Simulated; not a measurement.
Reactions of C$_{2}$H$_{5}$BO (`CBC=O`).

Calculated with an electronic-structure code (gas phase, PBE0-D4/def2-TZVP geometries, no zero-point term in ΔE). CBS: MP2 limit from def2 TZ/QZ plus the TZ coupled-cluster correction, frozen cores. This one scheme is used for every species. Functionals use def2-TZVPP. For Ge outer-core shells are correlated without core-valence functions, which leaves a few kJ/mol of doubt a bond. Scalar relativity is left out up to krypton. Each species was taken in one conformer, which may not be the lowest. Close contacts that the SMILES don't draw, and that count in the energies: B···O 1.95 Å in `O=CB[SiH2]F`.

| reaction | ωB97M-V (kcal/mol) | ωB97X-V (kcal/mol) | CCSD(T)/CBS(def2) (kcal/mol) |
| --- | --- | --- | --- |
| `CBC=O` + `O[SiH2][SiH3]` → `O=CO[SiH2][SiH3]` + `BC` | -10.0 | -10.5 | -8.3 |
| `CBC=O` + `NBN` → `CBNBN` + `C=O` | -30.4 | -29.7 | -30.9 |
| `CBC=O` + HCl → `CBCl` + `C=O` | -25.0 | -24.7 | -24.9 |
| `CBC=O` + NH₃ → `CBN` + `C=O` | -34.3 | -33.6 | -33.7 |
| `CBC=O` + `[CH3][AlH][AlH][F]` → `C[BH][AlH][F]` + `[CH3][AlH][CH]=O` | 10.4 | 12.4 | 12.1 |
| `CBC=O` + `O[SiH2]N[SiH2]Cl` → `CO[SiH2]N[SiH2]Cl` + `BC=O` | 25.6 | 24.8 | 26.0 |
| `CBC=O` + `C[SiH](Cl)[GeH3]` → `O=CBCl` + `C[SiH](C)[GeH3]` | 4.8 | 4.9 | 4.2 |
| `CBC=O` + `F[SiH3]` → `O=CB[SiH2]F` + CH₄ | 4.7 | 4.5 | 4.2 |
| `CBC=O` + `CC[SiH3]` → `CB[SiH2]CC` + `C=O` | 6.1 | 5.5 | 5.0 |
| `CBC=O` + `F[C@H]1C[Si@@H]1Cl` → `O=CBF` + `C[C@H]1C[Si@H]1Cl` | -44.4 | -43.8 | -46.6 |

Largest T1 diagnostic: 0.021, for `BC=O`.

Wall times of runs on species here (2 to 16 atoms): PBE0-D4/def2-TZVPP single point (28 runs), 0.2 to 7 s each on 2 to 4 threads, plus one NVIDIA H100 GPU for 2 of the runs; PBE0-D4/def2-TZVP vibrational analysis (22 runs), 1.5 s to 5.1 min each on 2 to 4 threads. They ran on various AMD EPYC, Arm Neoverse and Intel Xeon processors (where recorded). Some hosts and some GPUs were shared, and the program was a development build.
